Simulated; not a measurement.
Consider the redistribution: `[NH2][Cd][SH]` + `[CH3][Ti]([Cl])([Cl])[Cl]` → `[CH3][Cd][NH2]` + `[SH][Ti]([Cl])([Cl])[Cl]`.

Computed with an electronic-structure code on PBE0-D4/def2-TZVP structures; ΔE is electronic, products minus reactants. CCSD(T)/CBS is the MP2 limit (def2-TZVPP, def2-QZVPP) plus CCSD(T) − MP2 in def2-TZVPP, frozen cores. DFT in def2-TZVPP. B3LYP here is the variant with VWN-RPA as its local correlation; programs differ in this. HSE06 is defined as in plane-wave codes. def2 core potentials past Kr. For Cd, Ti outer-core shells are correlated without core-valence functions, which leaves a few kJ/mol of doubt a bond. Scalar relativity is left out up to krypton. Each species was taken in one conformer, which may not be the lowest.

`[NH2][Cd][SH]`:

```xyz
6

N     0.682   -1.526   -0.359
Cd    0.125    0.286    0.315
S    -0.349    2.366    1.248
H     0.970   -1.513   -1.331
H    -0.056   -2.217   -0.285
H    -1.373    2.603    0.411
```

`[CH3][Ti]([Cl])([Cl])[Cl]`:

Z-matrix (Å, degrees):
```
C
Ti 1 2.022
H 1 1.094 2 108.5
H 1 1.094 2 108.5 3 120.0
H 1 1.094 2 108.5 3 -120.0
Cl 2 2.177 1 105.0 3 180.0
Cl 2 2.177 1 105.0 3 -60.0
Cl 2 2.177 1 105.0 3 60.0
```

`[CH3][Cd][NH2]`:

Cartesian coordinates in Å:
```
C -0.434 1.460 0.908
Cd 0.125 -0.259 -0.152
N 0.813 -1.886 -1.127
H -0.356 1.281 1.982
H -1.463 1.735 0.674
H 0.220 2.294 0.647
H 0.670 -1.862 -2.130
H 0.424 -2.763 -0.801
```

`[SH][Ti]([Cl])([Cl])[Cl]`:

Z-matrix (Å, degrees):
```
Ti
Cl 1 2.162
Cl 1 2.173 2 112.3
S 1 2.254 2 104.5 3 118.3
Cl 1 2.173 2 112.4 3 -123.4
H 4 1.350 1 90.3 2 179.5
```

```
       level  ΔE (kJ/mol)
 LDA (SPW92)        -22.7
    B3LYP-D4         -4.8
    HSE06-D4         -2.2
     ωB97X-V          9.0
     ωB97M-V          7.3
       B3LYP         -2.2
       BHLYP         15.7
HF/CBS(def2)         43.9
```

**Question.** What does CCSD(T)/CBS give? (An estimate is asked.)

**Answer.** The calculation gave: +1.2 kJ/mol. The listed levels differ from it by -23.9, -6.0, -3.4, 7.8, 6.1, -3.4, 14.5, 42.7 kJ/mol.

Largest T1 diagnostic among the species: 0.026, so the coupled-cluster value is less sure than usual.

From r2SCAN to r2SCAN0 (25 % exact exchange), in def2-TZVPP and without D4, ΔE moves by +11.7 kJ/mol. At CCSD(T), def2-SVP lies −10.3 kJ/mol from the extrapolated value and def2-TZVPP −10.3 kJ/mol.

CCSD(T)/CBS has its own doubt, a few kJ/mol and more with outer-core shells, so smaller differences from it don't rank the levels.

Wall-clock times of runs on species here (6 to 8 atoms): PBE0-D4/def2-TZVPP single point (4 runs), 1.1 to 8.6 s each; CCSD(T)/def2-SVP single point (4 runs), 2 to 13 s each; wB97X-V/def2-TZVPP single point (4 runs), 2.9 to 17 s each; HSE06-D4/def2-TZVPP single point, 11 s; PBE0-D4/def2-TZVP relaxation (4 runs), 9.5 to 44 s each; CCSD(T)/def2-TZVPP single point (4 runs), 38 s to 4.4 min each. They ran on 4 threads of AMD EPYC 7R43 or Arm Neoverse V2 (where recorded). Some hosts were shared, and the program was a development build.
